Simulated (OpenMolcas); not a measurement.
Pa3+ among 12 point charges of -0.5 e arranged as a cuboctahedron (Oh).

```json
{
 "Program": "OpenMolcas 26.06",
 "Method": "SS-CASPT2, IPEA 0.25 Eh, imaginary shift 0.1 Eh (closed shells correlated: 6s 6p)",
 "Basis": "ANO-RCC-VDZP [8s7p5d3f1g]",
 "Scalar Hamiltonian": "DKH2, point nucleus",
 "Active space": "2 electrons in 7 orbitals (5f)",
 "State averaging": "2S+1 = 3 even, 21 roots; 2S+1 = 1 even, 28 roots kept (CI in the orbitals of an earlier block)",
 "Spin-orbit coupling": "state interaction with AMFI integrals over the reference wave functions"
}
```

All point charges move together. At R = 2.51 Å the width of the lowest J multiplet is 397 cm-1, and at R = 2.93 Å it is 200 cm-1.

A third run gives 257 cm-1. What distance was it run at?

With a power law R^-n the two known points give n = -ln(200 / 397) / ln(2.93 / 2.51) = 4.43. Then R = 2.51 × (397 / 257)^(1/4.43) = 2.769 Å. The run was at 2.79 Å, so the estimate is off by -0.021 Å.

Roots that are degenerate in the reference are averaged as groups; the widest CASPT2 spread within a group is 1000 cm-1 (the 3-fold group of multiplicity 1 near 4170 cm-1 above the lowest state of its run, R = 2.51). Shifts and gaps below about the spread of the groups concerned are not significant. Over all roots computed the reference weight is 0.84 to 0.94 in R = 2.51, 0.85 to 0.94 in R = 2.79, 0.86 to 0.94 in R = 2.93; the roots of lowest weight are the least certain, and an intruder state may touch them. This is an electrostatic model: the charges have no orbitals. No measured value stands beside these numbers.

Timing: 3 timed runs behind this took 11 to 16 s of wall time each, on one thread (processor not recorded).
